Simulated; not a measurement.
Results of a calculation; reference values are marked as such.
Q: Np, configuration [Rn] 5f4 6d1 7s2. Level of theory: scalar-relativistic Kohn-Sham, BLYP, spin-polarised, spherical densities, finite nucleus; open shells are filled with parallel spins first (spin-orbit coupling, left out, can overturn this in heavy ions); Fermi nuclear charge, rms radius 5.7436 fm (a radial shooting solver on a logarithmic mesh with Libxc functionals). Some entries of the table are withheld. Estimate them.

orbital  occ.  eigenvalue (hartree)  <r> (bohr)
1s down     1             -4374.417     0.01344
1s up       1             -4374.417     0.01344
2s up       1             -821.4326     0.05640
2s down     1             -821.4319     0.05640
2p up       3             -680.4004     0.05269
2p down     3             -680.3997     0.05269
3s up       1             -208.1738      0.1455
3s down     1             -208.1600      0.1455
3p up       3             -169.1064      0.1500
3p down     3             -169.0920      0.1500
3d up       5             -135.6435      0.1365
3d down     5             -135.6320      0.1365
4s up       1             -53.40294      0.3148
4s down     1             -53.39341      0.3148
4p up       3             -40.63847      0.3394
4p down     3             -40.63048      0.3394
4d up       5             -27.94706      0.3520
4d down     5             -27.93829      0.3520
4f up       7             -14.56700      0.3474
4f down     7             -14.55328      0.3473
5s up       1             -11.96094      0.6534
5s down     1             -11.91397      0.6523
5p up       3              -7.99502      0.7361
5p down     3              -7.93319      0.7346
5d up       5              -3.86009      0.8627
5d down     5              -3.78330      0.8605
6s up       1              -1.85360       1.434
6s down     1              -1.77109       1.441
6p up       3                   (1)       1.776
6p down     3                   (2)       1.796
5f up       4              -0.17641         (3)
7s up       1              -0.15966       3.950
7s down     1              -0.14076       4.115
5f down     0              -0.09639         (4)
6d up       1                   (5)       3.168
6d down     0                   (6)       3.503

A: 
(1) 6p up eigenvalue (hartree): -0.89765
(2) 6p down eigenvalue (hartree): -0.82993
(3) 5f up <r> (bohr): 1.400
(4) 5f down <r> (bohr): 1.452
(5) 6d up eigenvalue (hartree): -0.08883
(6) 6d down eigenvalue (hartree): -0.05785

Timing: the calculation behind this took 0.38 s (wall time) on one thread (processor not recorded).
